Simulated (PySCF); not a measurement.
Geometry:
| atom | x (Å) | y (Å) | z (Å) |
| --- | --- | --- | --- |
| Si1 | -0.255 | -0.465 | 0.435 |
| H2 | -0.317 | -0.586 | 1.921 |
| C3 | 1.512 | -0.507 | -0.164 |
| H4 | 2.005 | -1.441 | 0.149 |
| H5 | 2.089 | 0.339 | 0.243 |
| H6 | 1.547 | -0.455 | -1.263 |
| C7 | -1.172 | 1.055 | -0.144 |
| H8 | -2.219 | 1.035 | 0.196 |
| H9 | -1.169 | 1.110 | -1.243 |
| H10 | -0.698 | 1.968 | 0.251 |
| Cl11 | -1.225 | -2.138 | -0.349 |

Method: σ from GIAO-B3LYP/pcSseg-1, PBE0-D3(BJ)/def2-SVP structure, in PySCF 2.14.0 with density-fitted response routines (non-relativistic Hamiltonian, a single conformation, rapidly exchanging positions averaged, no solvent model).

Shifts are taken against calculated references (same method and geometry level): $^{13}$C, $^{1}$H, $^{29}$Si vs TMS; $^{35}$Cl against HCl.

```
             atoms    nucleus  count  δ (ppm)
             C3/C7   $^{13}$C      2        ?
              Cl11  $^{35}$Cl      1      -11
               Si1  $^{29}$Si      1        ?
                H2    $^{1}$H      1     5.08
H4/H5/H6/H8/H9/H10    $^{1}$H      6     0.41
```

Question: Complete the table.

Answer: 
- C3/C7: 2.9 ppm, carbon bonded to Si, 3 H
- Si1: 20.1 ppm, silicon bonded to 2 C, Cl, H

Shifts are as computed. Against solution values, carbons near 30 ppm lie about +2 ppm off and those near 130 ppm about +6 ppm. Of 1309 compounds with measured shifts, 239 miss one by over three times the rms of a fit or turn the order of signals round; such compounds aren't used in these exercises.

Time and hardware: the B3LYP/pcSseg-1 NMR shielding run behind this (11 atoms in its input) needed 7.2 s on one thread of Arm Neoverse V1, with a peak memory of 0.62 GiB. The host was shared with other jobs.
